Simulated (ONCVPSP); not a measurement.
Before and after: ONCV potential for Np (Z = 93)

| Quantity | Value |
| --- | --- |
| Element | neptunium |
| Generator | ONCVPSP 4.0.1 |
| Type | optimised norm-conserving Vanderbilt (ONCV) |
| Functional | PBE |
| Relativity | scalar-relativistic |
| Frozen core | [Xe] 4f14 5d10 |
| Valence charge | 15 |
| Reference configuration | 5f4 6s2 6p6 6d1 7s1.5 (charge +0.5) |
| Partial waves | 6s+7s: rc 2.75 bohr, ncon 4, nbas 8, qcut 4.2 1/bohr, 2 projectors; 6p: rc 1.95 bohr, ncon 4, nbas 7, qcut 3.6 1/bohr, 2 projectors, debl 2.3 Ha; 6d: rc 2.95 bohr, ncon 4, nbas 8, qcut 2.9 1/bohr, 1 projector; 5f: rc 1.30 bohr, ncon 4, nbas 9, qcut 7.8 1/bohr, 2 projectors, debl 1.7 Ha |
| Local potential | polynomial inside 1.15 bohr (lpopt 1, dvloc0 0 Ha) |
| Core correction | Teter function fitted to the true core (icmod 2), fcfact 0.7 |

Change: s: qcut 3.8; p: qcut 3.3; d: qcut 2.6; f: qcut 7.

Cutoffs: the cutoffs (Ha) at which the residual kinetic energy of the hardest occupied pseudo-wave falls to 1 and 0.1 mHa per electron; they do not see the model core or the augmentation charge, which bear on the density cutoff. Errors are all-electron minus pseudo energies relative to the spin-unpolarised reference configuration.

**Question.** How do hardness, ghosts and transferability respond?

**Answer.** The potential gets harder (192 Ha and 219 Ha → 203 Ha and 255 Ha); both files keep a bound ghost (s); the errors of the 4 common tests hardly move.

```csv
quantity,base,changed
"cutoff, loose",192 Ha,203 Ha
"cutoff, tight",219 Ha,255 Ha
loose cutoff by channel,"s 5.5 Ha, p 33 Ha, d 5.4 Ha, f 192 Ha","s 4.3 Ha, p 34 Ha, d 9.5 Ha, f 203 Ha"
bound ghosts,s,s
GHOST(+) flags under 300 eV,"d at 20.5 eV, p at 61.0 eV","d at 21.7 eV, p at 61.4 eV"
"error for 5f4 6s2 6p6 6d1 7s2, meV [ΔE -2.77 eV]",+1.5,+1.4
"error for 5f4 6s2 6p6 6d1 7s1, meV [ΔE 4.05 eV]",-2.6,-2.7
"error for 5f4 6s2 6p6 6d1 7s0, meV [ΔE 16.31 eV]",-13,-14
"error for 5f5 6s2 6p6 6d0 7s2, meV [ΔE -3.75 eV]",-91,-95
s: phases at 2.79 bohr within 0.05 rad from the reference energy up to (Ha; the scan ends near 5),2.5,2.4
p: phases at 1.97 bohr within 0.05 rad from the reference energy up to (Ha; the scan ends near 5),2.2,2.2
d: phases at 3.00 bohr within 0.05 rad from the reference energy up to (Ha; the scan ends near 5),0.5,0.6
f: phases at 1.32 bohr within 0.05 rad from the reference energy up to (Ha; the scan ends near 5),to the end of the scan,to the end of the scan
"rms error of d²Exc/dni dnj with the model core, mHa",1.57,1.65
```

 A true bound ghost makes a file unfit for plane-wave use even where its test errors are small: the radial tests pick states by their node count and pass the ghost by.

The phases are scanned on a grid, which can step over a narrow ghost, so a range of agreement may be shorter than given.

Timing: of two timed runs behind this, the shorter took 6.8 s of wall time and the longer 8.2 s, on one thread (processor not recorded).
